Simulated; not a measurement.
Wavefunction ladder for CH₅NOSi₂ (`[SiH3]OC1=N[SiH2]1`)

```xyz
10

Si   -1.9165    0.0585    0.6729
O    -0.4503   -0.7916    0.6300
C     0.5642   -0.2858   -0.0408
N     0.6568    0.7998   -0.7114
Si    2.1860   -0.1200   -0.7362
H    -1.7228    1.3788    1.3125
H    -2.4640    0.2018   -0.6944
H    -2.7807   -0.8099    1.5013
H     3.3375    0.3782    0.0462
H     2.5900   -0.8098   -1.9802
```

Total charge 0; spin multiplicity 1. All single points use the PBE0-D4/def2-TZVP geometry. Frozen core, restricted reference, the Gaussian-basis code of the program. CBS rows extrapolate triple and quadruple zeta; past MP2 they add the triple-zeta difference.

```csv
basis,HF (Eh),MP2 corr.,CCSD corr.,(T),CCSD(T) total
def2-TZVPP,-748.03261,?,-0.85817,-0.03879,?
def2-QZVPP,?,?,–,–,–
CBS(def2),?,-0.92828,-0.96309,as TZ,?
```

(1) Fill in the withheld values. (Estimate.)

Results:

(1) The program gave: def2-TZVPP MP2 corr.: -0.82336; def2-TZVPP CCSD(T) total: -748.92957; def2-QZVPP HF (Eh): -748.05886; def2-QZVPP MP2 corr.: -0.88364; CBS(def2) HF (Eh): -748.06248; CBS(def2) CCSD(T) total: -749.06436.

Wall times of runs on this molecule (10 atoms): PBE0-D4/def2-TZVPP single point, 4.2 s; MP2/def2-QZVPP single point, 33 s; PBE0-D4/def2-TZVP relaxation, 38 s; CCSD(T)/def2-TZVPP single point, 2.4 min. They ran on 4 threads of Arm Neoverse V1. The hosts were shared with other jobs. The program was a development build.
